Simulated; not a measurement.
Reactions of `CBN`.

Gas-phase electronic energies from the program, PBE0-D4/def2-TZVP geometries. CCSD(T)/CBS adds triple-zeta CCSD(T) − MP2 to the extrapolated MP2 energy (def2 sets, frozen cores). This one scheme is used for every species, atoms too. Functionals use def2-TZVPP. Open shells (•) are unrestricted, without spin–orbit coupling. Spin–orbit coupling would lower the free atoms: a little for B, C. Bonds to Ge are less sure, by a few kJ/mol each and by 10 to 20 or more in all where they break to atoms, as the def2 sets lack core-valence functions. Scalar relativity is left out up to krypton. One conformer a species, not always the lowest.

```tsv
reaction	ωB97X-V (kcal/mol)	B2PLYP (kcal/mol)
`CBN` + `CCN` → `CCNBN` + CH₄	-23.7	-24.3
`CBN` + `B1CN[SiH2]1` → `CN1CB[SiH2]1` + `BN`	15.1	15.5
`CBN` + `C[SiH2]S[SiH2]Cl` → `C[SiH](C)S[SiH2]Cl` + `BN`	-2.1	-1.3
`CBN` + `NCS` → `CBSCN` + NH₃	6.3	6.4
`CBN` + `CN[BH][GeH3]` → `CNBN` + `C[BH][GeH3]`	14.0	14.6
`CBN` + `[SH][GeH3]` → `CB[S][GeH3]` + NH₃	11.3	11.7
`CBN` + `FCCCS` → `CBCCF` + `NCS`	42.2	43.3
`CBN` + `NBN` → `CBNBN` + NH₃	3.9	4.2
`CBN` → `BN` + `[CH2]` (triplet)	117.0	112.5
`CBN` → B• + C• + 6 H• + N•	809.5	803.9
```

(1) Give the CCSD(T)/CBS values in the same order. (An estimate is asked.)

Largest T1 diagnostic: 0.014, for B•.

Results:

(1) The calculation gave: -23.7, 16.0, -2.3, 5.3, 15.0, 10.0, 43.2, 2.8, 114.6, 805.6 kcal/mol.

Wall-clock times of runs on species here: CCSD(T)/def2-TZVPP single point (22 runs), 0.55 s to 3.8 min each. They ran on 2 to 4 threads of various AMD EPYC, Arm Neoverse and Intel Xeon processors (where recorded), plus one NVIDIA H100 GPU for one of the runs. Some shared hosts and GPUs; development build.
